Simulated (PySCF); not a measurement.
# `C#C[C@H]1C=C(F)[C@H]1Br`, C6H4BrF

Cartesian coordinates in Å; atom numbers follow the order of the lines, from 1:
```xyz
12

C     2.478    0.692   -0.542
C     1.408    0.573   -0.019
C     0.111    0.405    0.588
C    -1.069    0.894   -0.238
C    -1.578   -0.326   -0.350
F    -2.667   -0.829   -0.921
C    -0.535   -1.018    0.464
Br    0.519   -2.378   -0.456
H     3.419    0.803   -0.991
H     0.127    0.778    1.616
H    -1.347    1.872   -0.577
H    -0.867   -1.467    1.400
```

Method used: TDDFT CAM-B3LYP/aug-cc-pVDZ circular dichroism and optical rotation, one conformer, gas phase (PySCF). Geometry: GFN2-xTB.

The calculation is non-relativistic, which matters for the atoms heavier than Zn.

Draw the ECD and absorption spectra from the lowest 8 states, each a Gaussian of half-width 0.35 eV at 1/e height.


| E (eV) | λ (nm) | Δε (L mol⁻¹ cm⁻¹) | ε (L mol⁻¹ cm⁻¹) |
| --- | --- | --- | --- |
| 5.31 | 234 | -0.14 | 51.4 |
| 5.46 | 227 | -0.63 | 165 |
| 5.61 | 221 | -1.88 | 388 |
| 5.76 | 215 | -4.20 | 722 |
| 5.91 | 210 | -7.72 | 1200 |
| 6.06 | 205 | -12.03 | 1920 |
| 6.21 | 200 | -15.34 | 2860 |
| 6.36 | 195 | -15.94 | 3800 |
| 6.51 | 191 | -15.70 | 4490 |
| 6.66 | 186 | -17.98 | 4610 |

Δε uses R in velocity form, ε uses f in length form. Only the states computed contribute, so the short-wavelength end is incomplete.

Timing: the PySCF run behind this (12 atoms in its input) took 2.2 min of wall time on one thread of Arm Neoverse V1, with a peak memory of 1.2 GiB. The host was shared with other jobs, which can slow a run.
